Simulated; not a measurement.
`C[O][In]([SH])[Cl]` + H₂ → `C[O][InH][Cl]` + H₂S at 600 K and 1 bar (hydrogenolysis of the In–S bond).

Calculated with an electronic-structure code (gas phase, PBE0-D4/def2-TZVP geometries, no zero-point term in ΔE). CCSD(T)/CBS is the MP2 limit (def2-TZVPP, def2-QZVPP) plus CCSD(T) − MP2 in def2-TZVPP, frozen cores. This one scheme is used for every species. Elements past krypton have def2 core potentials. For In outer-core shells are correlated without core-valence functions, which leaves a few kJ/mol of doubt a bond. One conformer a species, not always the lowest.

```json
{"species": "`C[O][In]([SH])[Cl]`", "CCSD(T)/CBS energy (Eh)": "-1163.08798", "H − E (kJ/mol)": "200.4", "S (J/(mol·K))": "505.2"}
{"species": "H₂", "CCSD(T)/CBS energy (Eh)": "-1.17544", "H − E (kJ/mol)": "43.9", "S (J/(mol·K))": "150.8"}
{"species": "`C[O][InH][Cl]`", "CCSD(T)/CBS energy (Eh)": "-765.26650", "H − E (kJ/mol)": "180.2", "S (J/(mol·K))": "432.6"}
{"species": "H₂S", "CCSD(T)/CBS energy (Eh)": "-398.97279", "H − E (kJ/mol)": "60.8", "S (J/(mol·K))": "230.9"}
```

H − E and S are ideal-gas, rigid-rotor, harmonic terms from PBE0-D4/def2-TZVP, for one conformer and one mirror image of each species. For small species the MP2-based limit differs from directly extrapolated CCSD(T) by up to some mEh (0.8 for H₂); such offsets cancel only in part. 1 Eh = 2625.50 kJ/mol, R = 8.31446 J/(mol·K).

Q: By hand: ΔE, ΔH, ΔS and ΔG.

A: ΔE = (-765.26650) + (-398.97279) − (-1163.08798) − (-1.17544) = 0.02413 Eh = 63.4 kJ/mol. Δ(H − E) = 180.2 + 60.8 − 200.4 − 43.9 = -3.3, so ΔH = 60.1 kJ/mol. ΔS = 432.6 + 230.9 − 505.2 − 150.8 = 7.5 J/(mol·K). ΔG = 60.1 − 600 × (7.5)/1000 = 55.6 kJ/mol.

Q: By hand: the equilibrium constant, and the temperature at which ΔG would vanish if ΔH and ΔS stayed fixed.

A: log₁₀ K = −ΔG/(RT ln 10) = -4.8. ΔG = 0 at ΔH/ΔS = 8013 K, far beyond where these terms or the molecules hold.

The number of gas molecules stays the same, so ΔS is small and ΔH decides. A doubt of 5 kJ/mol in ΔE shifts log₁₀ K by 0.4 here. Other conformers and mirror images would add mixing entropy, several J/(mol·K) or more a flexible species. Modes under 60 cm⁻¹, often nearly free rotors, make the harmonic entropy too high. These are equilibria of isolated gas molecules and say nothing of rates. Largest T1 diagnostic: 0.016 (customary marks: 0.02 for closed shells, 0.045 for open ones).

Wall-clock times of runs on species here (2 to 9 atoms): PBE0-D4/def2-TZVPP single point (4 runs), 0.05 to 4 s each on 2 to 4 threads; CCSD(T)/def2-QZVPP single point (2 runs), 0.15 to 8 s each on 2 threads; PBE0-D4/def2-TZVP relaxation (4 runs), 0.15 s to 1.9 min each on 2 to 4 threads; MP2/def2-QZVPP single point (2 runs), 21 s each on 4 threads; CCSD(T)/def2-TZVPP single point (4 runs), 0.1 s to 4.4 min each on 2 to 4 threads; PBE0-D4/def2-TZVP vibrational analysis (4 runs), 0.15 s to 2.9 min each on 2 to 4 threads. The processor was Arm Neoverse V2 (where recorded). Some hosts were shared, so the times are rough. The program was a development build.
